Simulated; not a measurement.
Reactions of `BBr`.

Computed with an electronic-structure code on PBE0-D4/def2-TZVP structures; ΔE is electronic, products minus reactants. CCSD(T)/CBS adds triple-zeta CCSD(T) − MP2 to the extrapolated MP2 energy (def2 sets, frozen cores). This one scheme is used for every species, atoms too. DFT in def2-TZVPP. Open shells (•) are unrestricted, without spin–orbit coupling. Spin–orbit coupling would lower the free atoms: a little for F; clearly for Br. For Br, Ga, Ge outer-core shells are correlated without core-valence functions, so the limit isn't a true one: a few kJ/mol of doubt a bond, and 10 to 20 or more in all where bonds break to atoms. Scalar relativity is left out up to krypton. Each species was taken in one conformer, which may not be the lowest. Close contacts that the SMILES don't draw, and that count in the energies: Br···B 2.32 Å in `BCBr`.

| reaction | r2SCAN-D4 (kcal/mol) | CCSD/CBS(def2) (kcal/mol) | CCSD(T)/CBS(def2) (kcal/mol) |
| --- | --- | --- | --- |
| `BBr` + `S[CH2][GeH3]` → `BS[CH2][GeH3]` + HBr | -6.3 | -3.9 | -4.7 |
| `BBr` + `C=C(N)O` → `BOC(=C)N` + HBr | -8.9 | -8.5 | -8.7 |
| `BBr` + F• → `[BH]Br`• + H–F | -33.2 | -30.6 | -32.3 |
| `BBr` + `[OH][GeH3]` → `B[O][GeH3]` + HBr | -14.0 | -13.7 | -13.6 |
| `BBr` + `CNBN` → `BNBNC` + HBr | -7.7 | -7.5 | -7.8 |
| `BBr` → `[BH2]`• + Br• | 111.7 | 112.2 | 115.2 |
| `BBr` → `[BH]Br`• + H• | 104.3 | 110.1 | 110.2 |
| `BBr` + `NC(=O)S` → `BNC(=O)S` + HBr | -9.2 | -8.9 | -9.1 |
| `BBr` + `[OH][Ga]([Cl])[O][SiH3]` → `B[O][Ga]([Cl])[O][SiH3]` + HBr | -10.5 | -10.4 | -10.2 |
| `BBr` + `BCBr` → `BCB` + Br₂ | 28.7 | 28.5 | 29.7 |

Largest T1 diagnostic: 0.016, for `BNC(=O)S`.

Wall-clock times of runs on species here (2 to 13 atoms): PBE0-D4/def2-TZVPP single point (20 runs), 0.15 to 6.5 s each on 2 to 4 threads, plus one NVIDIA H100 GPU for one of the runs; PBE0-D4/def2-TZVP vibrational analysis (17 runs), 1.2 s to 2.6 min each on 2 to 4 threads, plus one NVIDIA H100 GPU for one of the runs. They ran on various AMD EPYC, Arm Neoverse and Intel Xeon processors (where recorded). Some hosts and some GPUs were shared, and the program was a development build.
